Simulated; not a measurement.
Species: Ce IV. Configuration: [Xe] 4f1. Method: Dirac Kohn-Sham, RPBE, spin-unpolarised, spherical densities, finite nucleus; open shells fill j = l - 1/2 first; Fermi nuclear charge, rms radius 4.8771 fm; computed with a radial shooting solver on a logarithmic mesh with Libxc functionals.

Unscreened Slater integrals over Kohn-Sham orbitals (eV). Large and small components are both included. Empty in this configuration: 4f7/2.

\begin{tabular}{lr}
integral & value \\ \hline
F0(4f5/2,4f5/2) & 23.916 \\
F2(4f5/2,4f5/2) & 11.160 \\
F4(4f5/2,4f5/2) & 6.9583 \\
F0(4f5/2,5p3/2) & 16.498 \\
F2(4f5/2,5p3/2) & 6.1826 \\
G2(4f5/2,5p3/2) & 3.5482 \\
G4(4f5/2,5p3/2) & 2.7004 \\
F0(4f5/2,5p1/2) & 17.043 \\
G2(4f5/2,5p1/2) & 3.9232 \\
F0(4f5/2,5s1/2) & 18.377 \\
G3(4f5/2,5s1/2) & 4.0314 \\
F0(4f5/2,4f7/2) & 23.814 \\
F2(4f5/2,4f7/2) & 11.109 \\
F4(4f5/2,4f7/2) & 6.9260 \\
G2(4f5/2,4f7/2) & 11.094 \\
G4(4f5/2,4f7/2) & 6.9168 \\
G6(4f5/2,4f7/2) & 4.9634 \\
F0(5p3/2,5p3/2) & 14.083 \\
F2(5p3/2,5p3/2) & 7.6490 \\
F0(5p3/2,5p1/2) & 14.370 \\
G2(5p3/2,5p1/2) & 7.7543 \\
F0(5p3/2,5s1/2) & 15.026 \\
G1(5p3/2,5s1/2) & 10.026 \\
F0(5p3/2,4f7/2) & 16.466 \\
F2(5p3/2,4f7/2) & 6.2067 \\
G2(5p3/2,4f7/2) & 3.5930 \\
G4(5p3/2,4f7/2) & 2.7294 \\
F0(5p1/2,5p1/2) & 14.681 \\
F0(5p1/2,5s1/2) & 15.398 \\
G1(5p1/2,5s1/2) & 10.576 \\
F0(5p1/2,4f7/2) & 17.008 \\
G4(5p1/2,4f7/2) & 2.9867 \\
F0(5s1/2,5s1/2) & 16.262 \\
F0(5s1/2,4f7/2) & 18.334 \\
G3(5s1/2,4f7/2) & 4.0656 \\
F0(4f7/2,4f7/2) & 23.713 \\
F2(4f7/2,4f7/2) & 11.060 \\
F4(4f7/2,4f7/2) & 6.8946 \\
F6(4f7/2,4f7/2) & 4.9472 \\
\end{tabular}

The calculation behind this needed 0.21 s of wall time on one thread (processor not recorded).
